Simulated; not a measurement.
Species: Rn41+. Configuration: [Kr] 4d9 (the NIST ground configuration).

Calculated with a radial shooting solver on a logarithmic mesh with Libxc functionals: scalar-relativistic Kohn-Sham, PBEsol, spin-polarised, spherical densities, finite nucleus; open shells are filled with parallel spins first (spin-orbit coupling, left out, can overturn this in heavy ions); Fermi nuclear charge, rms radius 5.6915 fm.

Energy parts (eV):
part                       energy
total                  -612611.89
kinetic                 705936.97
electron-nucleus      -1452849.72
Hartree                 143549.03
exchange-correlation     -9248.17

Orbitals (lengths in bohr, moments of r in powers of bohr; <r^-3> diverges for s and p1/2):
orbital,occ.,eigenvalue (eV),<r>,<r^-3>,<r^4>,<r^2>
1s up,1,-100309.8,0.01505,-,2.787e-07,0.0003155
1s down,1,-100309.8,0.01505,-,2.787e-07,0.0003155
2s up,1,-19738.83,0.06328,-,0.00003940,0.004756
2s down,1,-19737.58,0.06328,-,0.00003940,0.004756
2p up,3,-17019.14,0.05801,35810,0.00003378,0.004121
2p down,3,-17018.08,0.05801,35820,0.00003378,0.004121
3s up,1,-6176.702,0.1623,-,0.001358,0.03010
3s down,1,-6176.015,0.1622,-,0.001357,0.03010
3p up,3,-5404.669,0.1646,8606,0.001531,0.03140
3p down,3,-5403.919,0.1646,8607,0.001530,0.03140
3d up,5,-4673.152,0.1491,1010,0.001157,0.02592
3d down,5,-4672.080,0.1491,1010,0.001157,0.02592
4s up,1,-2647.739,0.3341,-,0.02201,0.1255
4s down,1,-2645.075,0.3341,-,0.02202,0.1256
4p up,3,-2371.662,0.3495,2657,0.02701,0.1382
4p down,3,-2369.054,0.3495,2656,0.02703,0.1382
4d up,5,-2085.093,0.3503,301.9,0.02889,0.1403
4d down,4,-2082.467,0.3504,301.8,0.02893,0.1404
5s up,0,-1449.481,0.5899,-,0.2018,0.3882
5s down,0,-1448.268,0.5902,-,0.2022,0.3887
5p up,0,-1330.038,0.6197,1077,0.2490,0.4301
5p down,0,-1328.941,0.6201,1075,0.2495,0.4306

The highest occupied level is 4d down at -2082.5 eV. Spin moment in Bohr magnetons: 1. Summed over all electrons, <r^2> = 2.886 bohr^2, which gives a Langevin (diamagnetic) susceptibility term of -2.29 x 10^-6 cm^3/mol. The density falls to 0.001 e/bohr^3 at r = 0.98 bohr.

The run behind this took 0.31 s of wall time on one thread (processor not recorded).
